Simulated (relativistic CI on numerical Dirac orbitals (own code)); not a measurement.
Inner-shell lines of Ge¹⁵⁺

These numbers are calculated, not measured: Dirac-Coulomb-Breit CI, separate exchange-only KLI orbitals for each configuration, model QED (radiative potential, 1s self-energy scaled to tabulated hydrogen-like ionisation energies), unscaled Slater integrals (own radial code, finite nucleus).

Configurations in the expansion (outside the closed core 1s2 2s2): 2p⁶3s²3p⁵, 2p⁵3s²3p⁵3d, 2p⁵3s²3p⁵4s, 2p⁵3s²3p⁵4d, 2p⁵3s3p⁶4d, 2p⁵3s3p⁶4s, 2p⁶3s3p⁶. Levels of other configurations are missing.

The table holds the strongest lines. The upper levels have an inner-shell vacancy. Auger decay, open to those above the ionisation limit, is not computed, and radiative decays to configurations outside the model are missing too. Absolute energies can be off by a few tenths of a per cent, and with unscaled integrals term splittings come out 10 to 25 % too wide, so close lines can change order. LS names give the leading component, which can be well under half, for lower levels too. Brackets number the levels in order of energy.

| λ (Å) | Upper | Lower | A (s⁻¹) | gA (s⁻¹) |
| --- | --- | --- | --- | --- |
| 9.77339 | 2p⁵3s²3p⁵3d ⁴F5/2 [26] | 2p⁶3s²3p⁵ ²P°3/2 [1] | 6.63e+12 | 3.98e+13 |
| 9.76418 | 2p⁵3s²3p⁵3d ²D3/2 [38] | 2p⁶3s²3p⁵ ²P°1/2 [2] | 4.34e+12 | 1.74e+13 |
| 9.75661 | 2p⁵3s²3p⁵3d ⁴P1/2 [32] | 2p⁶3s²3p⁵ ²P°3/2 [1] | 1.00e+13 | 2.00e+13 |
| 9.73783 | 2p⁵3s²3p⁵3d ⁴D1/2 [41] | 2p⁶3s²3p⁵ ²P°1/2 [2] | 1.94e+13 | 3.88e+13 |
| 9.7197 | 2p⁵3s²3p⁵3d ²D3/2 [42] | 2p⁶3s²3p⁵ ²P°1/2 [2] | 1.81e+13 | 7.24e+13 |
| 9.71817 | 2p⁵3s²3p⁵3d ²D3/2 [38] | 2p⁶3s²3p⁵ ²P°3/2 [1] | 1.85e+13 | 7.42e+13 |
| 9.71494 | 2p⁵3s²3p⁵3d ²D5/2 [39] | 2p⁶3s²3p⁵ ²P°3/2 [1] | 1.10e+13 | 6.62e+13 |
| 9.70783 | 2p⁵3s²3p⁵3d ²F5/2 [40] | 2p⁶3s²3p⁵ ²P°3/2 [1] | 9.00e+12 | 5.40e+13 |
| 9.59216 | 2p⁵3s²3p⁵3d ²S1/2 [54] | 2p⁶3s²3p⁵ ²P°1/2 [2] | 8.98e+12 | 1.80e+13 |
| 9.56992 | 2p⁵3s²3p⁵3d ²P3/2 [52] | 2p⁶3s²3p⁵ ²P°3/2 [1] | 6.46e+12 | 2.58e+13 |
| 9.56905 | 2p⁵3s²3p⁵3d ⁴F3/2 [61] | 2p⁶3s²3p⁵ ²P°1/2 [2] | 7.22e+12 | 2.89e+13 |
| 9.54775 | 2p⁵3s²3p⁵3d ²S1/2 [54] | 2p⁶3s²3p⁵ ²P°3/2 [1] | 3.72e+13 | 7.43e+13 |
| 9.54462 | 2p⁵3s²3p⁵3d ²D3/2 [63] | 2p⁶3s²3p⁵ ²P°1/2 [2] | 1.25e+13 | 4.99e+13 |
| 9.53123 | 2p⁵3s²3p⁵3d ²P1/2 [64] | 2p⁶3s²3p⁵ ²P°1/2 [2] | 2.48e+13 | 4.95e+13 |
| 9.52486 | 2p⁵3s²3p⁵3d ⁴F3/2 [61] | 2p⁶3s²3p⁵ ²P°3/2 [1] | 4.71e+12 | 1.88e+13 |
| 9.50444 | 2p⁵3s²3p⁵3d ²D5/2 [62] | 2p⁶3s²3p⁵ ²P°3/2 [1] | 3.02e+13 | 1.81e+14 |
| 9.50065 | 2p⁵3s²3p⁵3d ²D3/2 [63] | 2p⁶3s²3p⁵ ²P°3/2 [1] | 2.25e+13 | 9.00e+13 |
| 9.49728 | 2p⁵3s²3p⁵3d ²D3/2 [65] | 2p⁶3s²3p⁵ ²P°1/2 [2] | 2.09e+13 | 8.34e+13 |
| 9.48738 | 2p⁵3s²3p⁵3d ²P1/2 [64] | 2p⁶3s²3p⁵ ²P°3/2 [1] | 1.12e+13 | 2.24e+13 |
| 9.45375 | 2p⁵3s²3p⁵3d ²D3/2 [65] | 2p⁶3s²3p⁵ ²P°3/2 [1] | 4.23e+12 | 1.69e+13 |
| 9.38247 | 2p⁵3s²3p⁵3d ²P1/2 [68] | 2p⁶3s²3p⁵ ²P°1/2 [2] | 1.13e+13 | 2.25e+13 |
| 8.18924 | 2p⁵3s²3p⁵4d ²D5/2 [100] | 2p⁶3s²3p⁵ ²P°3/2 [1] | 4.26e+12 | 2.56e+13 |
| 8.18632 | 2p⁵3s²3p⁵4d ²S1/2 [101] | 2p⁶3s²3p⁵ ²P°3/2 [1] | 8.80e+12 | 1.76e+13 |
| 8.18482 | 2p⁵3s²3p⁵4d ²P3/2 [102] | 2p⁶3s²3p⁵ ²P°3/2 [1] | 6.29e+12 | 2.52e+13 |
| 8.16658 | 2p⁵3s3p⁶4d ²P°1/2 [172] | 2p⁶3s3p⁶ ²S1/2 [3] | 1.03e+13 | 2.06e+13 |
| 8.1615 | 2p⁵3s²3p⁵4d ²D3/2 [125] | 2p⁶3s²3p⁵ ²P°1/2 [2] | 6.79e+12 | 2.72e+13 |
| 8.1594 | 2p⁵3s3p⁶4d ²P°3/2 [173] | 2p⁶3s3p⁶ ²S1/2 [3] | 1.04e+13 | 4.17e+13 |
| 8.15803 | 2p⁵3s²3p⁵4d ²P1/2 [126] | 2p⁶3s²3p⁵ ²P°1/2 [2] | 1.25e+13 | 2.49e+13 |
| 8.14976 | 2p⁵3s²3p⁵4d ²D3/2 [128] | 2p⁶3s²3p⁵ ²P°1/2 [2] | 5.02e+12 | 2.01e+13 |
| 8.13251 | 2p⁵3s²3p⁵4d ²F5/2 [124] | 2p⁶3s²3p⁵ ²P°3/2 [1] | 3.49e+12 | 2.09e+13 |
| 8.02505 | 2p⁵3s²3p⁵4d ⁴F3/2 [149] | 2p⁶3s²3p⁵ ²P°1/2 [2] | 4.25e+12 | 1.70e+13 |
| 8.01698 | 2p⁵3s²3p⁵4d ²P1/2 [153] | 2p⁶3s²3p⁵ ²P°1/2 [2] | 8.37e+12 | 1.67e+13 |
| 8.00393 | 2p⁵3s3p⁶4d ²P°3/2 [180] | 2p⁶3s3p⁶ ²S1/2 [3] | 6.87e+12 | 2.75e+13 |
| 7.99225 | 2p⁵3s²3p⁵4d ²F5/2 [151] | 2p⁶3s²3p⁵ ²P°3/2 [1] | 4.90e+12 | 2.94e+13 |
| 7.98934 | 2p⁵3s²3p⁵4d ²D3/2 [152] | 2p⁶3s²3p⁵ ²P°3/2 [1] | 7.04e+12 | 2.82e+13 |

Run time: the run behind this took 0.52 s (wall time) on one thread (processor not recorded).
